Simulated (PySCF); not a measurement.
Cl2Se, charge +1, doublet, at a GFN2-xTB geometry (a state made from the parent by changing its charge; the spin is typed, not shown lowest).

The PySCF input:
```python
from pyscf import gto, scf

mol = gto.Mole()
mol.atom = '''
    Se    0.00125977    0.00114573    0.64595924
    Cl    1.04566240    1.26466714   -0.65024613
    Cl   -1.04818193   -1.26695861   -0.64167234
'''
mol.basis = 'aug-cc-pvdz'
mol.charge = 1
mol.spin = 1
mol.verbose = 5
mol.build()

mf = scf.UHF(mol)
mf.kernel()
mf.analyze()
```

### Question
Estimate the total energy that HF/aug-cc-pVDZ (PySCF) returns for this input.

### Answer
-3318.4970 Eh

### Question
What nuclear repulsion energy does HF/aug-cc-pVDZ give?

### Answer
339.2663 Eh

### Question
Predict the <S^2> from HF/aug-cc-pVDZ.

### Answer
0.765

### Question
What HOMO energy does HF/aug-cc-pVDZ give?

### Answer
-17.82 eV

These values belong to the state on which the SCF converged, which isn't shown to be the lowest.
